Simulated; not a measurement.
Values are calculated unless marked as measured or tabulated.
The mendelevium ion Md19+, configuration [Hg] 5f2 (the NIST ground configuration).

Code: a radial shooting solver on a logarithmic mesh with Libxc functionals. Model: scalar-relativistic Kohn-Sham, PBE, spin-polarised, spherical densities, finite nucleus; open shells are filled with parallel spins first (spin-orbit coupling, left out, can overturn this in heavy ions); Fermi nuclear charge, rms radius 5.89 fm (estimated from 0.836 A^(1/3) + 0.57 fm).

Energy parts (hartree):
total: -35493.0408
kinetic: 43638.0953
electron-nucleus: -90303.8581
Hartree: 11716.1375
exchange-correlation: -543.4154

Orbitals (lengths in bohr, moments of r in powers of bohr; <r^-3> diverges for s and p1/2):
orbital,occ.,eigenvalue (hartree),<r^-3>,<r^4>,<r>,<1/r>
1s down,1,-5388.775,-,1.171e-07,0.01181,146.7
1s up,1,-5388.775,-,1.171e-07,0.01181,146.7
2s up,1,-1058.278,-,0.00001525,0.04951,34.66
2s down,1,-1058.277,-,0.00001525,0.04951,34.66
2p up,3,-849.8175,71450,0.00001547,0.04751,27.27
2p down,3,-849.8169,71450,0.00001547,0.04751,27.27
3s up,1,-286.5792,-,0.0005359,0.1281,12.64
3s down,1,-286.5599,-,0.0005358,0.1281,12.64
3p up,3,-229.9043,18000,0.0006930,0.1346,10.60
3p down,3,-229.8836,18000,0.0006929,0.1346,10.60
3d up,5,-187.6494,1817,0.0005432,0.1231,9.713
3d down,5,-187.6330,1817,0.0005432,0.1231,9.714
4s up,1,-88.06791,-,0.01028,0.2744,5.552
4s down,1,-88.05639,-,0.01028,0.2744,5.552
4p up,3,-69.58542,4992,0.01503,0.2997,4.751
4p down,3,-69.57575,4991,0.01502,0.2997,4.751
4d up,5,-53.46464,468.7,0.01832,0.3092,4.286
4d down,5,-53.45344,468.7,0.01830,0.3092,4.286
4f up,7,-37.32222,108.9,0.01804,0.2977,3.952
4f down,7,-37.30400,108.9,0.01801,0.2977,3.952
5s up,1,-31.73823,-,0.1547,0.5481,2.614
5s down,1,-31.67958,-,0.1542,0.5475,2.618
5p up,3,-25.60479,1381,0.2471,0.6143,2.245
5p down,3,-25.53251,1386,0.2464,0.6137,2.248
5d up,5,-19.77292,117.8,0.3923,0.6834,1.954
5d down,5,-19.69265,118.1,0.3917,0.6829,1.956
6s up,1,-15.02730,-,1.738,1.015,1.358
6s down,1,-14.95860,-,1.751,1.017,1.355
5f up,2,-14.07184,22.00,0.7182,0.7819,1.639
5f down,0,-13.98908,22.03,0.7214,0.7822,1.640
6p up,0,-12.78220,457.2,2.754,1.138,1.189
6p down,0,-12.72690,453.1,2.779,1.141,1.184
7s up,0,-8.90252,-,11.91,1.651,0.8336
7s down,0,-8.87394,-,12.00,1.654,0.8323

The highest occupied level is 5f up at -382.91 eV. Summed over all electrons, <r^2> = 15.81 bohr^2, which gives a Langevin (diamagnetic) susceptibility term of -12.5 x 10^-6 cm^3/mol. The density falls to 0.001 e/bohr^3 at r = 1.97 bohr.

Timing: the calculation behind this took 0.34 s of wall time on one thread (processor not recorded).
